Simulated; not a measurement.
A set of 12 reactions (ligand exchange), with CCSD(T)/CBS values in kJ/mol:

```csv
reaction,ΔE
`CN[SiH](P)S` + H₂S → `PS` + `CN[SiH2]S`,28.1
`CO[Si](F)(F)C#N` + CH₃SH → `CO[Si](F)(F)SC` + `C#N`,-28.3
`B[Se][GeH3]` + CH₃SH → `C[S][GeH3]` + `B[SeH]`,10.0
`O[SiH](Cl)[SiH2][SiH3]` + H–F → `F[SiH](Cl)[SiH2][SiH3]` + H₂O,-35.8
`N[Si](O)(S)S` + HCl → `N[Si](O)(S)Cl` + H₂S,-42.4
`CO[Si](F)(F)C#N` + H₂S → `CO[Si](F)(F)S` + `C#N`,-25.1
`O[SiH2]/C=C/F` + `N[SiH](O)Cl` → `O[SiH2]N[SiH](O)Cl` + `C=CF`,-61.0
`CC(C)(C)[CH2][In]([Cl])[Cl]` + `CC(C)(C)N` → `CC(C)(C)[NH][In]([Cl])[Cl]` + `CC(C)(C)C`,-17.1
`F/C(=N\[SiH3])[SiH2]Cl` + `C[SiH2]O` → `C[SiH2]O[SiH2]Cl` + `F/C=N/[SiH3]`,-135.6
`[CH3][Ta](=[O])([F])[Cl]` + NH₃ → `[CH3][Ta]([NH2])(=[O])[F]` + HCl,62.4
`S[SiH2][GeH2][I]` + `C=N` → `C=N[SiH2]S` + `[GeH3][I]`,-10.5
`O[SiH](Cl)[SiH2][SiH3]` + `O[SiH](O)S` → `O[SiH](O)S[SiH](O)Cl` + `[SiH3][SiH3]`,-76.9
```

Program: an electronic-structure code. Geometries: PBE0-D4/def2-TZVP. ΔE: electronic, gas phase. CCSD(T)/CBS is the MP2 limit (def2-TZVPP, def2-QZVPP) plus CCSD(T) − MP2 in def2-TZVPP, frozen cores. This one scheme is used for every species. Double bonds are as drawn, so ΔE can hold a change between cis and trans. Functionals use def2-TZVPP. B3LYP here is the variant with VWN-RPA as its local correlation; programs differ in this. Elements past krypton have def2 core potentials. For Ge, I, In, Se, Ta outer-core shells are correlated without core-valence functions, which leaves a few kJ/mol of doubt a bond. Scalar relativity is left out up to krypton. One conformer a species, not always the lowest.

**Question.** Give the mean, mean absolute and largest difference (level minus CCSD(T)/CBS, kJ/mol) for: PBE-D4, r2SCAN-D4, PBE0-D4, B3LYP-D4, ωB97X-V, ωB97M-V, B2PLYP, PBE, HF/def2-TZVPP, SCS-MP2/def2-TZVPP, CCSD/def2-TZVPP, CCSD(T)/def2-TZVPP, MP2/def2-QZVPP, HF/CBS(def2). (Estimate.)

**Answer.** The program gave:
```
             level  mean  mean absolute  largest
            PBE-D4   4.2            5.9     18.0
         r2SCAN-D4   0.4            2.3      5.6
           PBE0-D4   2.5            3.8      7.0
          B3LYP-D4  -0.3            1.1     -3.4
           ωB97X-V  -0.9            1.8     -6.5
           ωB97M-V  -1.2            2.0     -7.1
            B2PLYP  -0.7            3.6    -11.0
               PBE   4.3            5.7     19.3
     HF/def2-TZVPP  -5.7           11.0    -28.5
SCS-MP2/def2-TZVPP  -0.9            3.7    -11.3
   CCSD/def2-TZVPP  -0.1            2.9      7.0
CCSD(T)/def2-TZVPP   0.7            1.8      4.9
    MP2/def2-QZVPP  -0.6            2.5     -8.8
      HF/CBS(def2)  -6.3           12.1    -30.8
```

The largest T1 diagnostic in the set is 0.020, for `[CH3][Ta]([NH2])(=[O])[F]` (customary mark 0.02).

CCSD(T)/CBS is a level of theory with its own doubt, and the functionals carry their triple-zeta basis error, so these figures describe this set and don't rank the functionals.

Wall times of runs on species here (2 to 19 atoms): PBE-D4/def2-TZVPP single point (41 runs), 0.2 to 15 s each on 2 to 5 threads, plus one NVIDIA H100 GPU for 6 of the runs; r2SCAN-D4/def2-TZVPP single point (41 runs), 0.45 to 18 s each on 2 to 5 threads, plus one NVIDIA H100 GPU for 6 of the runs; B97M-V/def2-TZVPP single point (38 runs), 0.45 to 20 s each on 2 to 5 threads, plus one NVIDIA H100 GPU for 4 of the runs; CCSD(T)/def2-QZVPP single point (11 runs), 0.75 s to 3.2 min each on 2 to 4 threads, plus one NVIDIA H100 GPU for one of the runs; PBE0-D4/def2-TZVP relaxation (41 runs), 0.6 s to 3.2 min each on 2 to 5 threads, plus one NVIDIA H100 GPU for 6 of the runs; PBE0-D4/def2-TZVP vibrational analysis (34 runs), 0.8 s to 5.6 min each on 2 to 4 threads. They ran on various AMD EPYC, Arm Neoverse and Intel Xeon processors (where recorded). Some hosts and some GPUs were shared, and the program was a development build.
